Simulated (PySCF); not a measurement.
C5H13As.
Atom-mapped SMILES: `[CH3:1][CH2:2][CH2:3][AsH:4][CH2:5][CH3:6]` (hydrogens: H7, H8, H9 on C1; H10, H11 on C2; H12, H13 on C3; H14 on As4; H15, H16 on C5; H17, H18, H19 on C6)

Torsions of this conformer, `[CH3:1][CH2:2][CH2:3][AsH:4][CH2:5][CH3:6]`: C1–C2–C3–As4 -179°, C2–C3–As4–C5 -164°, C3–As4–C5–C6 167°.

The closed-shell ground state was solved at several levels (PySCF, density fitting, gas phase). Geometry: GFN2-xTB, one conformer, isolated molecule. The calculation is non-relativistic and has no spin–orbit coupling, an omission that weighs most on arsenic.

```tsv
level	basis functions	total energy (Eh)	HOMO (eV)	LUMO (eV)	gap (eV)	dipole (D)
CAM-B3LYP/def2-SVPD	242	-2433.8152	-8.05	1.17	9.22	1.07
PBE0/pcSseg-1	191	-2433.4474	-6.79	0.70	7.49	1.11
```

Estimate the row for PBE0/def2-SVPD, a basis of 242 functions; the other rows only guide the guess.

Total energy -2433.3058 Eh, HOMO -6.75 eV, LUMO 0.42 eV, gap 7.17 eV, dipole 1.12 D.

Over all these levels, which gives the widest orbital gap and which the narrowest?

CAM-B3LYP/def2-SVPD (range-separated hybrid) has the widest, 9.22 eV, and PBE0/def2-SVPD (global hybrid, 25 % exact exchange) the narrowest, 7.17 eV. The two share the basis. From the narrowest to the widest the HOMO moves by -1.30 eV and the LUMO by +0.75 eV.

How far do the dipole and the HOMO energy spread over the levels?

The dipole runs from 1.07 to 1.12 D (mean 1.10 D) and the HOMO from -8.05 to -6.75 eV.

Wall-clock times with 19 atoms in the input: PBE0/pcSseg-1 NMR shielding, 58 s on one thread of Arm Neoverse N1; TDDFT CAM-B3LYP/def2-SVPD, 71 s on one thread (processor not recorded); TDDFT PBE0/def2-SVPD, 89 s on one thread of Arm Neoverse N1. This isn't a like-for-like benchmark. Some hosts were shared, so the times are rough.
